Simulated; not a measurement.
Species: Ga I. Configuration: [Ar] 3d10 4s2 4p1 (the NIST ground configuration).

Calculated with a radial shooting solver on a logarithmic mesh with Libxc functionals: Dirac Kohn-Sham, PBE, spin-unpolarised, spherical densities, point nucleus; open shells fill j = l - 1/2 first.

Energy parts (eV):
part                       energy
total                  -52899.520
kinetic                 53950.497
electron-nucleus      -127642.704
Hartree                 22848.245
exchange-correlation    -2055.559

Orbitals (lengths in bohr, moments of r in powers of bohr; <r^-3> diverges for s and p1/2; r(max) is where P^2 peaks):
| orbital | occ. | eigenvalue (eV) | <r> | r(max) | <r^-3> | <r^4> | small-component weight |
|---|---|---|---|---|---|---|---|
| 1s1/2 | 2 | -10226.98 | 0.04860 | 0.03178 | - | 0.00002599 | 1.25e-02 |
| 2s1/2 | 2 | -1261.767 | 0.2176 | 0.1825 | - | 0.005432 | 2.41e-03 |
| 2p1/2 | 2 | -1116.913 | 0.1883 | 0.1445 | - | 0.003844 | 2.40e-03 |
| 2p3/2 | 4 | -1089.259 | 0.1918 | 0.1474 | 860.5 | 0.004088 | 2.36e-03 |
| 3s1/2 | 2 | -148.0077 | 0.6517 | 0.5646 | - | 0.3911 | 5.45e-04 |
| 3p1/2 | 2 | -101.2012 | 0.6719 | 0.5614 | - | 0.4993 | 4.95e-04 |
| 3p3/2 | 4 | -97.5754 | 0.6826 | 0.5697 | 113.7 | 0.5326 | 4.82e-04 |
| 3d3/2 | 4 | -19.3568 | 0.8069 | 0.5317 | 11.91 | 1.988 | 3.47e-04 |
| 3d5/2 | 6 | -18.8954 | 0.8133 | 0.5347 | 11.57 | 2.063 | 3.43e-04 |
| 4s1/2 | 2 | -8.8997 | 2.345 | 1.896 | - | 71.52 | 5.06e-05 |
| 4p1/2 | 1 | -2.6224 | 3.388 | 2.511 | - | 393.9 | 2.43e-05 |
| 4p3/2 | 0 | -2.5074 | 3.458 | 2.559 | 3.613 | 427.9 | 2.33e-05 |

The highest occupied level is 4p1/2 at -2.622 eV. For comparison, the ionisation energy in NIST's Atomic Spectra Database is 5.999 eV (measured). In exact Kohn-Sham theory the highest level is minus the ionisation energy, but local and semilocal functionals leave it too shallow, through self-interaction and a potential that decays too fast; potentials with the right tail come closer. The density falls to 0.001 e/bohr^3 at r = 4.40 bohr. Summed over all electrons, <r^2> = 40.00 bohr^2, which gives a Langevin (diamagnetic) susceptibility term of -31.7 x 10^-6 cm^3/mol.

Beside tabulated values, note that spin-unpolarised runs miss the spin-polarisation part of the exchange energy of open shells.

Cost: the run behind this needed 0.19 s on one thread (processor not recorded).
